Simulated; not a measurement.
A geometry optimisation was started from the structure below. SiH(Me)3 (intended: SMILES C[SiH](C)C), positions of Si1 and C3 exchanged.

```xyz
14

Si     1.7722    -0.1186    -0.2928
C     -0.9232     1.3875    -0.6772
C      0.0606     0.2238     0.4637
C     -0.8884    -1.4131     0.6701
H      0.2312     0.8607     1.7841
H     -1.0807     0.9475    -1.6584
H     -1.9012     1.6125    -0.2610
H     -0.4043     2.3305    -0.8209
H      2.3639    -0.7681     0.3456
H      1.6943    -0.6004    -1.2646
H      2.3324     0.8014    -0.4312
H     -1.0095    -1.9284    -0.2791
H     -1.8802    -1.2462     1.0797
H     -0.3671    -2.0891     1.3421
```
Charge 0, spin multiplicity 1.

Q: Does this structure survive relaxation with PBE0/def2-TZVP, restricted, and what comes out?

A: After 9 energy evaluations the energy has fallen by 274.9 kcal/mol and it ends as isopropylsilane, SMILES CC(C)[SiH3]. The exchange had already put the atoms in that arrangement: the bond lengths and angles adjust, and no atom migrates. Against the start: Newly counted as bonds: C2–C3 (1.90 → 1.53 Å), C3–C4 (1.90 → 1.53 Å), C3–H5 (1.48 → 1.10 Å). The end point (Cs): minimum.

Final geometry:
```xyz
14

Si     1.6541    -0.1068    -0.2638
C     -0.8629     1.1490    -0.4999
C     -0.0841     0.1933     0.4009
C     -0.8337    -1.1217     0.6007
H      0.0459     0.6702     1.3813
H     -1.0013     0.7248    -1.4993
H     -1.8589     1.3469    -0.0904
H     -0.3553     2.1099    -0.6162
H      2.4253    -0.9936     0.6513
H      1.5825    -0.7622    -1.6006
H      2.3936     1.1776    -0.4114
H     -0.9685    -1.6476    -0.3496
H     -1.8305    -0.9434     1.0174
H     -0.3063    -1.7965     1.2798
```

Another start of this set ends 23.8 kcal/mol lower at this level (the intended structure, SMILES C[SiH](C)C; C3v). Bonds are judged by distance (1.2 times the sum of covalent radii, 1.32 for bridging hydrogen, 1.5 where pieces are held stiffly; atoms across a flat four-ring of two O, N, S or halogen bridges, and doubly bridged s-block atoms, are not joined).
